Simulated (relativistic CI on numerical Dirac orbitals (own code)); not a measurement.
These numbers are calculated, not measured: Dirac-Coulomb-Breit CI, KLI orbitals optimised for each configuration, model QED (radiative potential, 1s self-energy scaled to tabulated hydrogen-like ionisation energies up to Z = 110 and extrapolated), unscaled Slater integrals (own radial code, finite nucleus).

The strongest absorption lines from the ground level of an ion, among the configurations computed and to levels below about 22200 eV (vacuum wavelength in Å, gf): 0.7422 (0.017), 0.7812 (0.073), 0.7976 (8e-05), 0.9639 (0.024), 1.1091 (0.28), 2.4040 (0.00056), 2.7612 (1.3), 42.863 (0.028).

Q: Which ion is it?
A. Mt⁹⁷⁺
B. Og¹⁰⁶⁺
C. Og¹⁰⁴⁺
D. Og¹⁰⁸⁺

A: B. Og¹⁰⁶⁺ has 12 electrons and the ground level 3s² ¹S0; the strongest line goes to 3s3p ¹P°1. The pattern of lines fixes the number of electrons, and along that sequence the line energies rise steadily with the charge (about as its square where n changes within one kind of shell, about linearly where n is kept but much faster in heavy ions where fine structure, which grows about as Z⁴, sets the gap, and irregularly where shells cross), which fixes Z. Configurations outside the model, such as inner-shell arrays, can give stronger lines. At this charge energies of transitions that change n are usually good to better than 1 %, and those within a shell (Δn = 0) to a few per cent.

LS names give the leading component of a level, which can be under half, so a name can repeat, a term be missing and a line seem to break the LS rules.

Cost: the calculation behind this needed 0.82 s of wall time on one thread (processor not recorded).
